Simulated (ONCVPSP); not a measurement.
# Building the ONCV potential for At (Z = 85) (PBEsol, fully relativistic).

* Element: astatine
* Generator: ONCVPSP 4.0.1
* Type: optimised norm-conserving Vanderbilt (ONCV)
* Functional: PBEsol
* Relativity: fully relativistic
* Frozen core: [Kr] 4d10 4f14 5s2
* Valence charge: 23
* Reference configuration: 5p6 5d10 6s2 6p5
* Partial waves: 6s: rc 1.70 bohr, ncon 4, nbas 8, qcut 4.3 1/bohr, 2 projectors, debl 0.8 Ha; 5p+6p: rc 1.40 bohr, ncon 4, nbas 8, qcut 7.8 1/bohr, 3 projectors, debl 0.5 Ha; 5d: rc 1.70 bohr, ncon 4, nbas 9, qcut 10.2 1/bohr, 2 projectors, debl 0.3 Ha
* Local potential: polynomial inside 1.00 bohr (lpopt 4, dvloc0 0 Ha)
* Core correction: none

Open shells are filled in proportion to 2j + 1.

(1) Does this generation succeed?

## Answers

(1) No. ONCVPSP 4.0.1 stopped with "ERROR pspot: first pseudo wave function has node, program will stop": the optimised pseudo-wave of the first projector has a node, so the radial equation cannot be inverted for a potential. It happened in the s channel.

The ONCVPSP run behind this lasted 0.28 s of wall time on one thread (processor not recorded).
